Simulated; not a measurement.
Results of a calculation; reference values are marked as such.
Species: W3+. Configuration: [Xe] 4f14 5d3.

Code: a radial shooting solver on a logarithmic mesh with Libxc functionals. Model: Dirac Kohn-Sham, PBE, spin-unpolarised, spherical densities, finite nucleus; open shells are shared between the two j in proportion to 2j + 1; Fermi nuclear charge, rms radius 5.3658 fm.

Energy parts (Ry):
total: -32322.9784
kinetic: 36399.7558
electron-nucleus: -80573.0177
Hartree: 12498.7681
exchange-correlation: -648.4846

Orbitals (lengths in bohr, moments of r in powers of bohr; <r^-3> diverges for s and p1/2; r(max) is where P^2 peaks; r(90%) holds 90 % of the orbital's charge):
orbital,occ.,eigenvalue (Ry),<r^4>,r(90%),<r^-3>,r(max)
1s1/2,2,-5100.884,5.822e-07,0.0334,-,0.01146
2s1/2,2,-881.6158,0.00008711,0.120,-,0.06588
2p1/2,2,-843.3398,0.00005245,0.106,-,0.04896
2p3/2,4,-743.9193,0.00007642,0.116,16330,0.05580
3s1/2,2,-204.6722,0.003219,0.295,-,0.1855
3p1/2,2,-187.5834,0.002840,0.287,-,0.1737
3p3/2,4,-166.0850,0.003753,0.307,3693,0.1877
3d3/2,4,-137.2474,0.002549,0.280,638.4,0.1471
3d5/2,6,-132.5719,0.002775,0.286,543.0,0.1509
4s1/2,2,-43.91431,0.07574,0.646,-,0.4211
4p1/2,2,-36.81932,0.08278,0.662,-,0.4209
4p3/2,4,-31.83787,0.1095,0.709,856.3,0.4504
4d3/2,4,-20.17058,0.1411,0.757,129.7,0.4471
4d5/2,6,-19.25263,0.1541,0.774,108.0,0.4565
4f5/2,6,-4.65878,0.4818,0.997,19.65,0.4262
4f7/2,8,-4.49408,0.5176,1.01,18.72,0.4312
5s1/2,2,-7.91630,2.377,1.53,-,0.9631
5p1/2,2,-5.80496,3.613,1.70,-,1.032
5p3/2,4,-5.07086,4.988,1.84,124.2,1.115
5d3/2,1.2,-2.32701,20.27,2.63,10.22,1.413
5d5/2,1.8,-2.25655,22.43,2.70,8.363,1.451
6s1/2,0,-2.08006,82.49,3.72,-,2.373
6p1/2,0,-1.60693,148.3,4.31,-,2.743
6p3/2,0,-1.49974,187.4,4.57,18.74,2.940

The highest occupied level is 5d5/2 at -30.702 eV. For comparison, the ionisation energy in NIST's Atomic Spectra Database is 38.2 eV (semi-empirical). In exact Kohn-Sham theory the highest level is minus the ionisation energy, but local and semilocal functionals leave it too shallow, through self-interaction and a potential that decays too fast; potentials with the right tail come closer. Summed over all electrons, <r^2> = 35.95 bohr^2, which gives a Langevin (diamagnetic) susceptibility term of -28.5 x 10^-6 cm^3/mol.

Beside tabulated values, note that spin-unpolarised runs miss the spin-polarisation part of the exchange energy of open shells.

Cost: the calculation behind this took 0.27 s (wall time) on one thread (processor not recorded).
